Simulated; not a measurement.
Reactions of C₂H₇GaOSi, SMILES `C[CH2][Ga]1[O][SiH2]1`.

Program: an electronic-structure code. Geometries: PBE0-D4/def2-TZVP. ΔE: electronic, gas phase. CCSD(T)/CBS adds triple-zeta CCSD(T) − MP2 to the extrapolated MP2 energy (def2 sets, frozen cores). This one scheme is used for every species, atoms too. DFT in def2-TZVPP. No spin–orbit coupling; open shells (•) take unrestricted orbitals. Spin–orbit coupling would lower the free atoms: a little for C, O, Si; clearly for Ga. Bonds to Ga, Ti are less sure, by a few kJ/mol each and by 10 to 20 or more in all where they break to atoms, as the def2 sets lack core-valence functions. Scalar relativity is left out up to krypton. One conformer a species, not always the lowest.

```
                                                                                         reaction  CCSD(T)/CBS(def2) (eV)
                                     `C[CH2][Ga]1[O][SiH2]1` + HCl → `[Cl][Ga]1[O][SiH2]1` + `CC`                   -1.25
                                           `C[CH2][Ga]1[O][SiH2]1` → 2 C• + Ga• + 7 H• + O• + Si•                   43.90
                                             `C[CH2][Ga]1[O][SiH2]1` → `[O]1[SiH2][GaH]1` + `C=C`                    1.49
`C[CH2][Ga]1[O][SiH2]1` + `[OH][Ti]([F])([F])[F]` → `CC[O][Ti]([F])([F])[F]` + `[O]1[SiH2][GaH]1`                       ?
                                         `C[CH2][Ga]1[O][SiH2]1` + H₂ → `[O]1[SiH2][GaH]1` + `CC`                       ?
                         `C[CH2][Ga]1[O][SiH2]1` + `OB(Cl)Cl` → `CCOB(Cl)Cl` + `[O]1[SiH2][GaH]1`                    0.75
```

Task: Fill in the missing values. (Best estimate.)

Result: the program gave: `C[CH2][Ga]1[O][SiH2]1` + `[OH][Ti]([F])([F])[F]` → `CC[O][Ti]([F])([F])[F]` + `[O]1[SiH2][GaH]1`: +0.60 eV; `C[CH2][Ga]1[O][SiH2]1` + H₂ → `[O]1[SiH2][GaH]1` + `CC`: -0.23 eV.

Largest T1 diagnostic: 0.023, for `[OH][Ti]([F])([F])[F]`.

Wall times of runs on species here (2 to 12 atoms): PBE0-D4/def2-TZVPP single point (11 runs), 0.05 to 39 s each on 2 to 4 threads, plus one NVIDIA H100 GPU for one of the runs; PBE0-D4/def2-TZVP vibrational analysis (9 runs), 0.15 s to 2.6 min each on 2 to 4 threads, plus one NVIDIA H100 GPU for one of the runs. They ran on various AMD EPYC, Arm Neoverse and Intel Xeon processors (where recorded). Some hosts and some GPUs were shared, and the program was a development build.
